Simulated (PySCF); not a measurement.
Intended: C₄H₁₂BNO, singlet, geometry from GFN2-xTB, CASSCF(10,9)/STO-3G run with PySCF.

PySCF was given this input:
```python
from pyscf import gto, scf, mcscf
import numpy

mol = gto.Mole()
mol.atom = '''
    B     0.04354515   -0.25725732    0.57126355
    H     0.53169097   -1.06345959    1.28286789
    O    -0.50407890   -0.59029486   -0.63222227
    C    -0.43189816   -1.89443902   -1.14644955
    C     0.82152809   -2.08842259   -1.99660914
    H    -0.43983311   -2.63146939   -0.33208394
    H    -1.32690634   -2.04462455   -1.76247607
    H     1.70813965   -1.94579897   -1.38309519
    H     0.83609712   -3.09004176   -2.41840046
    H     0.83938812   -1.36147605   -2.80487294
    N     0.00028850    1.08189111    0.96715064
    C    -0.57782901    2.12257376    0.14885759
    C     0.50839707    1.57374296    2.22346468
    H    -1.41509970    2.60216010    0.66724468
    H     0.16807616    2.89094922   -0.08176623
    H    -0.93569833    1.67998462   -0.77564665
    H     1.28635661    2.32751019    2.05720394
    H    -0.29256628    2.03757828    2.81031260
    H     0.93205304    0.75336515    2.79653674
'''
mol.basis = 'sto-3g'
mol.verbose = 4
mol.build()

mf = scf.RHF(mol)
mf.kernel()
mc = mcscf.CASSCF(mf, 9, 11)
mc.fix_spin_(ss=0.0)
mc.kernel()
occ = numpy.linalg.eigvalsh(mc.fcisolver.make_rdm1(mc.ci, mc.ncas, mc.nelecas))[::-1]
ss = mc.fcisolver.spin_square(mc.ci, mc.ncas, mc.nelecas)[0]
print('natural occupations', occ.round(4), ' <S^2>', round(ss, 4))
```

Output, abridged:

```
******** <class 'pyscf.scf.hf.RHF'> ********
method = RHF
initial guess = minao
damping factor = 0
level_shift factor = 0
DIIS = <class 'pyscf.scf.diis.CDIIS'>
diis_start_cycle = 1
diis_space = 8
diis_damp = 0
SCF conv_tol = 1e-09
SCF conv_tol_grad = None
SCF max_cycles = 50
direct_scf = True
direct_scf_tol = 1e-13
Set gradient conv threshold to 3.16228e-05
Initial guess from minao.
init E= -309.997923820524
  HOMO = -0.216548656729587  LUMO = 0.216566487169285  gap/eV = 11.78566
cycle= 1 E= -308.585750888377  delta_E= 1.41  |g|=  0.5  |ddm|= 5.09
  HOMO = -0.210816642608061  LUMO = 0.396705075226989  gap/eV = 16.53151
cycle= 2 E= -308.670668513045  delta_E= -0.0849  |g|= 0.161  |ddm|= 0.834
  HOMO = -0.275800980444443  LUMO = 0.377226268973455  gap/eV = 17.76978
cycle= 3 E= -308.678569720771  delta_E= -0.0079  |g|= 0.0342  |ddm|= 0.221
  HOMO = -0.27944051149399  LUMO = 0.372094193210876  gap/eV = 17.72916
cycle= 4 E= -308.679122343628  delta_E= -0.000553  |g|= 0.0049  |ddm|= 0.0711
  HOMO = -0.278321217569282  LUMO = 0.37329179568435  gap/eV = 17.73129
cycle= 5 E= -308.679132462748  delta_E= -1.01e-05  |g|= 0.00149  |ddm|= 0.0081
  HOMO = -0.278830875879272  LUMO = 0.373206251343485  gap/eV = 17.74283
cycle= 6 E= -308.679134040562  delta_E= -1.58e-06  |g|= 0.000409  |ddm|= 0.00355
  HOMO = -0.278878444774141  LUMO = 0.373073451310337  gap/eV = 17.74051
cycle= 7 E= -308.679134132463  delta_E= -9.19e-08  |g|= 8.33e-05  |ddm|= 0.000912
  HOMO = -0.278904077879091  LUMO = 0.37307215666697  gap/eV = 17.74118
cycle= 8 E= -308.679134137615  delta_E= -5.15e-09  |g|= 1.92e-05  |ddm|= 0.00022
  HOMO = -0.278896938679401  LUMO = 0.373079698387678  gap/eV = 17.74119
cycle= 9 E= -308.679134137845  delta_E= -2.3e-10  |g|= 3.52e-06  |ddm|= 4.86e-05
  HOMO = -0.278897586554922  LUMO = 0.373078963382547  gap/eV = 17.74119
Extra cycle  E= -308.67913413785  delta_E= -5.23e-12  |g|= 1.39e-06  |ddm|= 6.36e-06
converged SCF energy = -308.67913413785
Traceback (most recent call last):
  File "input.py", line 34, in <module>
  File "site-packages/pyscf/mcscf/mc1step.py", line 870, in kernel
  File "site-packages/pyscf/mcscf/casci.py", line 875, in check_sanity
  File "site-packages/pyscf/mcscf/casci.py", line 825, in ncore
AssertionError
```

Question: Find the mistake and give the fix.

Answer: The active electrons leave an odd number for the core. The run stops with an error: `AssertionError`. Mend: 10 active electrons.
```diff
 mf.kernel()
-mc = mcscf.CASSCF(mf, 9, 11)
+mc = mcscf.CASSCF(mf, 9, 10)
 mc.fix_spin_(ss=0.0)
```
The mended run converges to -308.76046 Eh.
